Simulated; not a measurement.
One change: `CC[O][Al]([F])[F]` becomes `[F][Al]([F])[O][SiH3]`.

PBE0-D4/def2-TZVP geometries, multiplicity 1. Each molecule was computed in one conformer, which needn't be the lowest.

```csv
property,`CC[O][Al]([F])[F]`
HOMO energy (PBE0/def2-TZVPP) / eV,-8.59
HOMO energy (ωB97M-V/def2-TZVPP) / eV,-10.99
LUMO energy (PBE0/def2-TZVPP) / eV,-0.86
size of the dipole moment (ωB97M-V/def2-TZVPP) / D,2.33
HOMO–LUMO gap (ωB97M-V/def2-TZVPP) / eV,11.74
HOMO energy (B3LYP/def2-TZVPP) / eV,-8.37
```

Q: Give the same properties after the change, and the shifts. (Best estimate.)

A: The calculation gave: 
```csv
property,`[F][Al]([F])[O][SiH3]`,shift
HOMO energy (PBE0/def2-TZVPP) / eV,-9.15,-0.56
HOMO energy (ωB97M-V/def2-TZVPP) / eV,-11.45,-0.46
LUMO energy (PBE0/def2-TZVPP) / eV,-1.23,-0.37
size of the dipole moment (ωB97M-V/def2-TZVPP) / D,1.23,-1.10
HOMO–LUMO gap (ωB97M-V/def2-TZVPP) / eV,11.83,0.09
HOMO energy (B3LYP/def2-TZVPP) / eV,-8.94,-0.57
```

With PBE0 the HOMO falls by 0.56 eV and the LUMO falls by 0.37 eV, so the gap widens by about 0.19 eV. PBE moves the HOMO by -0.64 eV and ωB97M-V by -0.46 eV. Dipoles are sizes alone; their direction can turn.

B3LYP here is the variant with VWN-RPA as its local correlation; programs differ in this.

Positive LUMOs are unbound, so they and the gaps depend on the basis.

Wall-clock times of runs on species here (8 to 11 atoms): PBE0-D4/def2-TZVPP single point (2 runs), 2.5 to 4.8 s each; B97M-V/def2-TZVPP single point (2 runs), 8.5 to 12 s each; PBE0-D4/def2-TZVP relaxation (2 runs), 29 to 42 s each; PBE0-D4/def2-TZVP vibrational analysis (2 runs), 2.2 to 2.4 min each. They ran on 2 to 4 threads of Arm Neoverse V2 (where recorded). Some hosts were shared with other jobs. The program was a development build.
